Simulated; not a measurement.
Two structures of CH$_{6}$O$_{3}$Si, singlet, reached by relaxing down either side of one saddle point (PBE0-D4/def2-TZVP). Energies are electronic, without zero-point energy. Program: an electronic-structure code. Basis: def2-TZVPP and def2-QZVPP. Cores are frozen in the correlated methods. Extrapolation: Hartree–Fock as exp(−7.88 √X), correlation as X^−2.97. First:

| atom | x (Å) | y (Å) | z (Å) |
| --- | --- | --- | --- |
| Si1 | -0.2458 | -0.2311 | 0.1643 |
| C2 | 0.8529 | 1.1503 | -0.3798 |
| O3 | 0.0528 | -1.6311 | -0.6513 |
| H4 | -0.0403 | -1.6222 | -1.6042 |
| O5 | -1.7757 | 0.3116 | -0.0495 |
| O6 | -0.0314 | -0.6404 | 1.7365 |
| H7 | 0.6932 | 2.0310 | 0.2460 |
| H8 | 0.6470 | 1.4354 | -1.4145 |
| H9 | 1.9038 | 0.8631 | -0.3058 |
| H10 | -2.4767 | -0.1964 | 0.3621 |
| H11 | 0.4201 | -1.4702 | 1.8963 |

Second:

Si1  (-0.861, -1.159, 0.300)
C2  (1.118, 1.045, -0.851)
O3  (-0.342, -2.272, -0.577)
H4  (1.047, 0.003, -1.173)
O5  (-2.032, -0.115, -0.063)
O6  (-0.409, -0.825, 1.821)
H7  (0.952, 1.135, 0.225)
H8  (0.382, 1.642, -1.387)
H9  (2.121, 1.406, -1.076)
H10  (-2.255, 0.536, 0.607)
H11  (0.280, -1.395, 2.175)
(Å)

Q: Which bonds change from the first to the second?

A: CH₆O₃Si ([CH3][Si]([OH])([OH])[OH]) → SiH₂O₃ ([O][Si]([OH])[OH]) + CH₄; bonds formed: C2–H4; bonds broken: Si1–C2, O3–H4.

Q: Give the saddle point's structure and its height above each. (An estimate is asked for; the value comes from the calculation.)

A: By the calculation: 65.68 kcal/mol above the first and 24.23 kcal/mol above the second (CCSD(T) at an estimated basis limit (MP2 extrapolated from triple and quadruple zeta, plus CCSD(T) − MP2 in triple zeta)).
Si1  (-0.496, -0.640, 0.112)
C2  (0.848, 0.830, -0.638)
O3  (0.113, -1.725, -0.818)
H4  (0.748, -0.447, -0.957)
O5  (-1.920, 0.085, -0.151)
O6  (-0.303, -0.672, 1.731)
H7  (0.952, 1.265, 0.359)
H8  (0.252, 1.473, -1.281)
H9  (1.868, 0.771, -1.033)
H10  (-2.404, 0.369, 0.627)
H11  (0.341, -1.308, 2.051)
(Å)

No T1 diagnostic of these runs exceeds 0.015.

Labels in which every atom is bracketed show which atoms are joined, not bond orders.

For scale, one of the runs: CCSD(T)/def2-TZVPP, 250 basis functions, launched by `dft run in.yaml --threads 8 --pin off --events-out ev --progress --plain --max-ram 19148MiB`. Hardware: 8 CPU threads of an Intel Xeon 6975P-C, shared host. Wall time 26 s; peak host memory 6.2 GiB.
